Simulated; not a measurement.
`B[SiH](C)N=C` + `C1O[AsH][SiH2]1` → `BC1O[AsH][SiH2]1` + `C=N[SiH2]C`  (formal exchange of groups at a B–Si bond)

Computed with an electronic-structure code on PBE0-D4/def2-TZVP structures; ΔE is electronic, products minus reactants. CCSD(T)/CBS is the MP2 limit (def2-TZVPP, def2-QZVPP) plus CCSD(T) − MP2 in def2-TZVPP, frozen cores. DFT in def2-TZVPP. For As outer-core shells are correlated without core-valence functions, which leaves a few kJ/mol of doubt a bond. Scalar relativity is left out up to krypton. One conformer a species, not always the lowest.

`B[SiH](C)N=C`:

Cartesian coordinates in Å:
```
B -0.867 0.296 -1.949
Si 0.088 -0.213 -0.257
C -0.837 -1.516 0.717
N 0.302 1.174 0.789
C 1.414 1.673 1.095
H -1.106 1.426 -2.257
H -1.197 -0.562 -2.717
H 1.428 -0.764 -0.674
H -0.999 -2.409 0.109
H -0.270 -1.802 1.606
H -1.809 -1.139 1.043
H 1.468 2.550 1.752
H 2.384 1.286 0.742
```

`C1O[AsH][SiH2]1`:

Cartesian coordinates in Å:
```
C -0.266 -0.601 0.797
O -0.344 -1.504 -0.316
As -0.097 -0.500 -1.827
Si 0.729 0.804 -0.018
H -1.270 -0.262 1.088
H 0.180 -1.114 1.653
H -1.434 0.264 -1.758
H 2.201 0.702 0.170
H 0.301 2.210 0.211
```

`BC1O[AsH][SiH2]1`:

```xyz
11

B     0.694   -0.058    1.366
C     0.924   -0.371   -0.086
O     1.314    0.599   -1.049
As   -0.163    1.047   -2.026
Si   -1.034   -0.458   -0.397
H     0.471   -0.992    2.086
H     0.587    1.064    1.766
H     1.283   -1.370   -0.359
H    -0.614    2.223   -1.146
H    -1.529   -1.800   -0.791
H    -1.934    0.116    0.636
```

`C=N[SiH2]C`:

Cartesian coordinates in Å:
```
C -0.705 0.347 -2.063
N 0.146 -0.156 -1.286
Si -0.197 -0.630 0.360
C 0.953 0.287 1.500
H -0.424 0.630 -3.085
H -1.757 0.536 -1.793
H -1.625 -0.347 0.712
H 0.034 -2.096 0.445
H 1.993 0.092 1.231
H 0.800 -0.027 2.536
H 0.781 1.364 1.441
```

```
             level  ΔE (eV)
            B2PLYP    -0.53
SCS-MP2/def2-TZVPP    -0.52
```

Q: What does CCSD(T)/CBS give? (Estimate.)

A: The calculation gave: -0.52 eV. The listed levels differ from it by -0.01, 0.00 eV.

Largest T1 diagnostic among the species: 0.014.

From PBE to PBE0 (25 % exact exchange), in def2-TZVPP and without D4, ΔE moves by +0.03 eV. In def2-TZVPP, CCSD(T) changes the Hartree–Fock value by −0.20 eV (the triples alone add −0.05 eV) and MP2 changes it by −0.27 eV. The D4 term adds −0.04 eV with B3LYP and −0.02 eV with PBE0; it sums over pairs of atoms, weighted by their polarisabilities, and B3LYP, whose exchange is more repulsive, gets the larger term.

B3LYP here is the variant with VWN-RPA as its local correlation; programs differ in this.

CCSD(T)/CBS has its own doubt, a few kJ/mol and more with outer-core shells, so smaller differences from it don't rank the levels.

Wall-clock times of runs on species here (9 to 13 atoms): PBE0-D4/def2-TZVPP single point (4 runs), 2.5 to 2.8 s each; MP2/def2-QZVPP single point (4 runs), 20 to 28 s each; PBE0-D4/def2-TZVP relaxation (4 runs), 20 to 77 s each; CCSD(T)/def2-TZVPP single point (4 runs), 75 s to 2.4 min each; PBE0-D4/def2-TZVP vibrational analysis, 2 min. They ran on 4 threads of various Arm Neoverse and Intel Xeon processors (where recorded). Some hosts were shared, so the times are rough. The program was a development build.
